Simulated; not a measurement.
Values are calculated unless marked as measured or tabulated.
Species: Ba+. Configuration: [Kr] 4d10 5s1.5 5p6 6s1 7s0.5 (fractional occupations, a model configuration).

Level of theory: Dirac Kohn-Sham, OLYP, spin-unpolarised, spherical densities, point nucleus (a radial shooting solver on a logarithmic mesh with Libxc functionals).

Energy parts (hartree):
| part | energy |
|---|---|
| total | -8141.4841 |
| kinetic | 8691.5790 |
| electron-nucleus | -19778.8246 |
| Hartree | 3146.8047 |
| exchange-correlation | -201.0432 |

Orbitals (lengths in bohr, moments of r in powers of bohr; <r^-3> diverges for s and p1/2; r(max) is where P^2 peaks):
| orbital | occ. | eigenvalue (hartree) | <r^2> | <r^-3> | r(max) | <r^4> |
|---|---|---|---|---|---|---|
| 1s1/2 | 2 | -1368.463 | 0.0008886 | - | 0.01642 | 2.075e-06 |
| 2s1/2 | 2 | -216.7243 | 0.01415 | - | 0.09302 | 0.0003457 |
| 2p1/2 | 2 | -204.1850 | 0.01041 | - | 0.07108 | 0.0002188 |
| 2p3/2 | 4 | -190.1597 | 0.01168 | 6294 | 0.07614 | 0.0002685 |
| 3s1/2 | 2 | -46.09299 | 0.09724 | - | 0.2665 | 0.01436 |
| 3p1/2 | 2 | -40.83337 | 0.09203 | - | 0.2531 | 0.01348 |
| 3p3/2 | 4 | -38.11878 | 0.09975 | 1248 | 0.2642 | 0.01576 |
| 3d3/2 | 4 | -28.90506 | 0.08243 | 203.1 | 0.2131 | 0.01232 |
| 3d5/2 | 6 | -28.32530 | 0.08464 | 186.0 | 0.2162 | 0.01294 |
| 4s1/2 | 2 | -9.36543 | 0.5116 | - | 0.6250 | 0.3816 |
| 4p1/2 | 2 | -7.45131 | 0.5510 | - | 0.6370 | 0.4558 |
| 4p3/2 | 4 | -6.88436 | 0.5945 | 261.5 | 0.6612 | 0.5306 |
| 4d3/2 | 4 | -3.75739 | 0.7284 | 34.60 | 0.6900 | 0.8716 |
| 4d5/2 | 6 | -3.66060 | 0.7465 | 31.40 | 0.6980 | 0.9159 |
| 5s1/2 | 1.5 | -1.59344 | 2.936 | - | 1.466 | 12.60 |
| 5p1/2 | 2 | -1.08649 | 3.719 | - | 1.610 | 20.90 |
| 5p3/2 | 4 | -1.00556 | 4.032 | 37.17 | 1.675 | 24.60 |
| 6s1/2 | 1 | -0.32476 | 18.70 | - | 3.664 | 514.5 |
| 7s1/2 | 0.5 | -0.12493 | 89.33 | - | 8.432 | 10930 |

The highest occupied level is 7s1/2 at -3.400 eV. The density falls to 0.001 e/bohr^3 at r = 4.63 bohr. Summed over all electrons, <r^2> = 104.9 bohr^2, which gives a Langevin (diamagnetic) susceptibility term of -83.1 x 10^-6 cm^3/mol.

Timing: the run behind this needed 0.37 s of wall time on one thread (processor not recorded).
